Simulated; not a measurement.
The gradient vanishes at this geometry of [H3OSi]− (point group C3v).

```xyz
5

O      1.6700    -0.0717    -0.2293
Si     0.1031    -0.0044    -0.0141
H     -0.5795     1.3586    -0.2516
H     -0.4276    -0.3574     1.3908
H     -0.7659    -0.9251    -0.8958
```
Charge -1, spin multiplicity 1.

Q: A frequency calculation with PBE/def2-TZVPD, restricted as run follows. What does it show?

A: Minimum. Harmonic wavenumbers (cm⁻¹): 683, 683, 911, 911, 943, 1049, 1861, 1861, 1937.
